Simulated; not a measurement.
`B[Si](B)(C)[SiH3]` + `C1N[SiH2]1` → `BN1C[SiH2]1` + `B[SiH](C)[SiH3]` at 298.15 K and 1 bar (cleavage of the B–Si bond).

Calculated with an electronic-structure code (gas phase, PBE0-D4/def2-TZVP geometries, no zero-point term in ΔE). CBS: MP2 limit from def2 TZ/QZ plus the TZ coupled-cluster correction, frozen cores. Close contacts that the SMILES don't draw, and that count in the energies: H···B 1.31 Å in `B[Si](B)(C)[SiH3]`.

```
            species  CCSD(T)/CBS energy (Eh)  H − E (kJ/mol)  S (J/(mol·K))
`B[Si](B)(C)[SiH3]`               -671.76307           304.2          378.5
       `C1N[SiH2]1`               -384.79623           167.2          268.3
      `BN1C[SiH2]1`               -410.22230           201.9          299.7
  `B[SiH](C)[SiH3]`               -646.38404           262.0          371.9
```

H − E and S are ideal-gas, rigid-rotor, harmonic terms from PBE0-D4/def2-TZVP, for one conformer and one mirror image of each species. 1 Eh = 2625.50 kJ/mol, R = 8.31446 J/(mol·K).

Question: By hand: ΔE, ΔH, ΔS and ΔG.

Answer: ΔE = (-410.22230) + (-646.38404) − (-671.76307) − (-384.79623) = -0.04704 Eh = -123.5 kJ/mol. Δ(H − E) = 201.9 + 262.0 − 304.2 − 167.2 = -7.5, so ΔH = -131.0 kJ/mol. ΔS = 299.7 + 371.9 − 378.5 − 268.3 = 24.8 J/(mol·K). ΔG = -131.0 − 298.15 × (24.8)/1000 = -138.4 kJ/mol.

Question: By hand: the equilibrium constant, and the temperature at which ΔG would vanish if ΔH and ΔS stayed fixed.

Answer: log₁₀ K = −ΔG/(RT ln 10) = 24.2. ΔH and −TΔS have one sign here, so there is no such temperature.

ΔH outweighs TΔS. A doubt of 5 kJ/mol in ΔE shifts log₁₀ K by 0.9 here. Other conformers and mirror images would add mixing entropy, several J/(mol·K) or more a flexible species. These are equilibria of isolated gas molecules and say nothing of rates. Largest T1 diagnostic: 0.014 (customary marks: 0.02 for closed shells, 0.045 for open ones).

Wall times of runs on species here (8 to 15 atoms): PBE0-D4/def2-TZVP relaxation (4 runs), 21 to 53 s each; PBE0-D4/def2-TZVP vibrational analysis (4 runs), 72 s to 3.2 min each. They ran on 2 to 4 threads of AMD EPYC 7B13 or Arm Neoverse V1 (where recorded). Some hosts were shared, so the times are rough. The program was a development build.
